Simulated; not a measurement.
Born–Oppenheimer molecular dynamics of FH3O2Si (7 atoms, charge 0, multiplicity 1). It starts at the highest image of a converged band. Of that band: Neighbouring images differ by up to 1.5 eV, so the band resolves the path poorly. A vibrational analysis at the climbing image gives one clearly imaginary mode, 1263i cm⁻¹: a first-order saddle point.

The calculation used RKS PBE/def2-SVP.

```
ensemble                      : NVE (velocity Verlet)
time step                     : 0.5 fs
steps asked                   : 200
starting velocities drawn for : 100 K
seed                          : 8027
```

Frames 5 fs apart, positions in Å, forces in eV/Å.

Velocities at 0 fs (Å/ps):

```
Si 1.20 1.36 -1.89
H 0.26 1.73 12.26
O -0.41 -1.84 0.72
H -6.56 -9.68 -1.62
F -1.99 1.37 0.64
O 1.54 -0.38 1.43
H -7.46 -20.59 -4.38
```

```xyz
7
Properties=species:S:1:pos:R:3:forces:R:3 time_fs=0 energy_less_start_eV=0.000 T=100
Si -0.226 0.043 0.401 0.02 0.01 0.01
H 0.990 0.141 1.494 0.00 0.00 -0.01
O 1.655 0.018 0.358 -0.03 0.00 0.00
H 1.928 -0.927 0.290 0.00 0.00 0.00
F -0.569 1.213 -0.702 0.00 0.00 0.00
O -0.462 -1.446 -0.353 0.02 -0.01 -0.02
H -1.293 -1.903 -0.138 -0.01 0.01 0.01
7
Properties=species:S:1:pos:R:3:forces:R:3 time_fs=5 energy_less_start_eV=0.010 T=85
Si -0.220 0.049 0.392 0.43 -0.23 0.34
H 0.972 0.148 1.541 -0.43 -0.01 -0.18
O 1.653 0.007 0.361 -0.13 0.03 -0.15
H 1.889 -0.946 0.284 0.07 -0.05 -0.01
F -0.579 1.220 -0.699 -0.02 0.02 -0.06
O -0.458 -1.451 -0.345 0.39 0.28 -0.08
H -1.262 -1.956 -0.172 -0.32 -0.05 0.13
7
Properties=species:S:1:pos:R:3:forces:R:3 time_fs=10 energy_less_start_eV=-0.060 T=194
Si -0.209 0.054 0.386 1.01 -0.40 -0.09
H 0.852 0.156 1.563 -0.80 0.11 0.50
O 1.649 -0.005 0.362 -0.18 -0.25 -0.66
H 1.863 -0.966 0.277 0.05 0.21 -0.01
F -0.589 1.227 -0.696 -0.07 -0.04 0.10
O -0.451 -1.453 -0.338 -0.59 -0.26 0.20
H -1.263 -1.997 -0.188 0.57 0.62 -0.04
7
Properties=species:S:1:pos:R:3:forces:R:3 time_fs=15 energy_less_start_eV=-0.657 T=1118
Si -0.189 0.055 0.378 3.37 -0.63 -0.91
H 0.531 0.194 1.704 -1.64 0.34 0.87
O 1.641 -0.018 0.353 -1.17 0.27 -0.81
H 1.856 -0.964 0.263 0.16 -0.20 -0.18
F -0.600 1.233 -0.692 -0.24 -0.20 0.59
O -0.447 -1.454 -0.328 0.54 0.91 0.28
H -1.238 -1.966 -0.193 -1.03 -0.49 0.16
7
Properties=species:S:1:pos:R:3:forces:R:3 time_fs=20 energy_less_start_eV=-2.112 T=3365
Si -0.140 0.051 0.365 3.76 -0.23 0.84
H -0.164 0.301 1.976 -1.12 -0.02 -1.83
O 1.616 -0.029 0.333 -1.68 0.07 -0.19
H 1.874 -0.969 0.211 -0.13 0.38 -0.14
F -0.614 1.237 -0.680 -0.13 -0.44 0.93
O -0.445 -1.449 -0.313 -1.57 -0.44 0.54
H -1.300 -1.946 -0.186 0.87 0.68 -0.15
7
Properties=species:S:1:pos:R:3:forces:R:3 time_fs=25 energy_less_start_eV=-2.052 T=3274
Si -0.065 0.046 0.357 -2.97 0.48 0.91
H -1.063 0.398 1.873 1.94 -0.58 -2.26
O 1.569 -0.036 0.310 0.51 0.82 0.46
H 1.877 -0.935 0.126 0.04 -0.29 -0.06
F -0.629 1.236 -0.658 0.58 -0.56 0.69
O -0.455 -1.444 -0.292 0.94 0.41 0.08
H -1.308 -1.852 -0.191 -1.04 -0.28 0.17
7
Properties=species:S:1:pos:R:3:forces:R:3 time_fs=30 energy_less_start_eV=-1.192 T=1944
Si -0.015 0.044 0.357 -8.47 0.53 -0.54
H -1.548 0.370 1.278 2.78 -0.51 0.00
O 1.533 -0.035 0.293 4.17 0.12 0.42
H 1.875 -0.917 0.035 -0.09 0.22 0.17
F -0.637 1.228 -0.627 1.15 -0.06 -0.05
O -0.462 -1.439 -0.268 -0.26 -0.77 -0.02
H -1.394 -1.748 -0.176 0.72 0.46 0.02
7
Properties=species:S:1:pos:R:3:forces:R:3 time_fs=35 energy_less_start_eV=-0.640 T=1088
Si -0.029 0.046 0.352 -3.82 -0.84 -1.58
H -1.442 0.232 0.703 -0.63 0.13 3.18
O 1.551 -0.029 0.283 2.47 0.73 0.70
H 1.866 -0.891 -0.032 0.05 -0.29 0.05
F -0.631 1.220 -0.598 1.27 1.63 -1.73
O -0.466 -1.443 -0.245 0.64 -1.25 -0.63
H -1.423 -1.572 -0.146 0.03 -0.12 0.02
7
Properties=species:S:1:pos:R:3:forces:R:3 time_fs=40 energy_less_start_eV=-1.132 T=1847
Si -0.076 0.041 0.334 0.08 -1.06 -1.13
H -1.461 0.118 0.825 -0.24 0.40 2.72
O 1.605 -0.014 0.283 -0.68 0.41 0.65
H 1.856 -0.895 -0.072 -0.13 0.14 0.26
F -0.609 1.232 -0.588 0.76 1.80 -1.61
O -0.462 -1.465 -0.232 0.35 -1.06 -0.76
H -1.428 -1.437 -0.117 -0.13 -0.63 -0.12
7
Properties=species:S:1:pos:R:3:forces:R:3 time_fs=45 energy_less_start_eV=-1.380 T=2234
Si -0.122 0.028 0.309 0.57 -0.38 1.88
H -1.550 0.094 1.520 2.61 0.20 -1.24
O 1.651 0.009 0.292 -2.58 0.27 0.43
H 1.825 -0.889 -0.062 0.13 0.01 0.17
F -0.578 1.265 -0.599 -0.07 0.73 -0.62
O -0.455 -1.502 -0.229 -1.19 0.08 -0.37
H -1.443 -1.440 -0.116 0.53 -0.91 -0.25
7
Properties=species:S:1:pos:R:3:forces:R:3 time_fs=50 energy_less_start_eV=-1.526 T=2461
Si -0.163 0.011 0.298 2.54 0.47 2.83
H -1.079 0.119 1.968 1.50 0.09 -2.74
O 1.659 0.034 0.308 -3.29 -0.09 0.11
H 1.824 -0.877 -0.011 0.28 -0.01 0.09
F -0.547 1.308 -0.617 -0.35 -0.41 0.14
O -0.460 -1.539 -0.233 -0.17 0.57 -0.36
H -1.420 -1.642 -0.162 -0.52 -0.62 -0.08
7
Properties=species:S:1:pos:R:3:forces:R:3 time_fs=55 energy_less_start_eV=-2.094 T=3334
Si -0.181 -0.001 0.310 4.36 0.66 0.20
H -0.279 0.168 1.816 -1.12 0.23 -0.55
O 1.620 0.058 0.326 -2.52 -0.78 -0.50
H 1.884 -0.854 0.064 0.14 0.37 0.02
F -0.520 1.345 -0.634 -0.51 -1.47 0.87
O -0.474 -1.568 -0.241 -1.63 0.29 -0.05
H -1.395 -1.974 -0.235 1.27 0.71 0.00
```

Of the whole run (100 fs, mean temperature of the second half 2217 K): The conserved energy stayed within 0.56 meV per atom of its start (net change -0.038 meV per atom), so the integration is sound. The kinetic energy rose, since the run started high on the potential surface and went downhill. A run of 0.1 ps of so small a system gives no equilibrium averages. The orbitals stay closed-shell, which can raise the energy where a bond breaks towards radicals; this wasn't checked here.

Time of the run: 5.8 min on 1 thread of Arm Neoverse V1 (shared host), peak memory 0.12 GiB.
